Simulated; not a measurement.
Reactions of `NBCl`.

Isolated molecules relaxed with PBE0-D4/def2-TZVP; ΔE leaves out vibrations. CBS: MP2 limit from def2 TZ/QZ plus the TZ coupled-cluster correction, frozen cores. This one scheme is used for every species. DFT in def2-TZVPP. Open shells (•) are unrestricted, without spin–orbit coupling. For Br outer-core shells are correlated without core-valence functions, which leaves a few kJ/mol of doubt a bond. Scalar relativity is left out up to krypton. Each species was taken in one conformer, which may not be the lowest.

```json
{"reaction": "`NBCl` + `O[SiH2][SiH3]` → `[SiH3][SiH2]OBCl` + NH₃", "B2PLYP (eV)": "-0.04", "ωB97M-V (eV)": "-0.05", "HF/CBS(def2) (eV)": "-0.10", "MP2/CBS(def2) (eV)": "-0.06"}
{"reaction": "`NBCl` + HBr → `NBBr` + HCl", "B2PLYP (eV)": "0.09", "ωB97M-V (eV)": "0.09", "HF/CBS(def2) (eV)": "0.10", "MP2/CBS(def2) (eV)": "0.04"}
{"reaction": "`NBCl` + `PS` → `NBPS` + HCl", "B2PLYP (eV)": "0.94", "ωB97M-V (eV)": "0.92", "HF/CBS(def2) (eV)": "1.07", "MP2/CBS(def2) (eV)": "0.90"}
{"reaction": "`NBCl` + `O[SiH3]` → `NBO[SiH3]` + HCl", "B2PLYP (eV)": "-0.32", "ωB97M-V (eV)": "-0.31", "HF/CBS(def2) (eV)": "-0.41", "MP2/CBS(def2) (eV)": "-0.27"}
{"reaction": "`NBCl` + `N=CO` → `N=COBN` + HCl", "B2PLYP (eV)": "-0.11", "ωB97M-V (eV)": "-0.12", "HF/CBS(def2) (eV)": "-0.14", "MP2/CBS(def2) (eV)": "-0.10"}
{"reaction": "`NBCl` + NH₃ → `NBN` + HCl", "B2PLYP (eV)": "0.00", "ωB97M-V (eV)": "0.00", "HF/CBS(def2) (eV)": "-0.03", "MP2/CBS(def2) (eV)": "0.04"}
{"reaction": "`NBCl` + `[OH]`• → `N[B]Cl`• + H₂O", "B2PLYP (eV)": "-0.53", "ωB97M-V (eV)": "-0.46", "HF/CBS(def2) (eV)": "0.09", "MP2/CBS(def2) (eV)": "-0.85"}
{"reaction": "`NBCl` + `[SiH3]`• → `N[B]Cl`• + SiH₄", "B2PLYP (eV)": "0.67", "ωB97M-V (eV)": "0.70", "HF/CBS(def2) (eV)": "0.58", "MP2/CBS(def2) (eV)": "0.68"}
{"reaction": "`NBCl` + CH₃SH → `CSBCl` + NH₃", "B2PLYP (eV)": "0.52", "ωB97M-V (eV)": "0.53", "HF/CBS(def2) (eV)": "0.69", "MP2/CBS(def2) (eV)": "0.43"}
{"reaction": "`NBCl` + `C[SiH2]N` → `N[SiH2]CBCl` + NH₃", "B2PLYP (eV)": "1.21", "ωB97M-V (eV)": "1.16", "HF/CBS(def2) (eV)": "1.28", "MP2/CBS(def2) (eV)": "1.11"}
```

Give the CCSD(T)/CBS values in the same order. (An estimate is asked.)

The calculation gave: -0.08, 0.05, 0.87, -0.31, -0.14, 0.01, -0.60, 0.67, 0.47, 1.12 eV.

Largest T1 diagnostic: 0.015, for `[SiH3]`•.

Wall-clock times of runs on species here (2 to 12 atoms): PBE0-D4/def2-TZVPP single point (23 runs), 0.2 to 3.9 s each on 2 to 4 threads; B97M-V/def2-TZVPP single point (21 runs), 0.55 to 13 s each on 2 to 4 threads; CCSD(T)/def2-TZVPP single point (23 runs), 0.25 s to 2.9 min each on 2 to 4 threads, plus one NVIDIA H100 GPU for 2 of the runs; wB97M-V/def2-TZVPP single point (23 runs), 0.55 to 18 s each on 2 to 4 threads; PBE0-D4/def2-TZVP relaxation (23 runs), 0.65 to 47 s each on 2 to 4 threads; PBE0-D4/def2-TZVP vibrational analysis (21 runs), 0.8 s to 3 min each on 2 to 4 threads. They ran on various AMD EPYC, Arm Neoverse and Intel Xeon processors (where recorded). Some hosts and some GPUs were shared, so the times are rough. The program was a development build.
